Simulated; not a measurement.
Species: C2H3AlCl, SMILES `C=[CH][Al-][Cl]` (charge -1, multiplicity 3).

**Question.** Give a relaxed geometry from the program with PBE0-D3(BJ)/def2-TZVPD.

**Answer.** Several could match; the one computed here: the end point of this relaxation (other conformers can exist; outside a Z-matrix the atoms follow the SMILES, hydrogens last).
Bond lengths (Å): C1–C2 1.356, C1–H5 1.091, C1–H6 1.088, C2–Al3 1.938, C2–H7 1.095, Al3–Cl4 2.218. Bond angles (°): C2–C1–H5 122.5, C2–C1–H6 121.7, H5–C1–H6 115.8, C1–C2–Al3 129.1, C1–C2–H7 115.7, Al3–C2–H7 115.2, C2–Al3–Cl4 115.8.
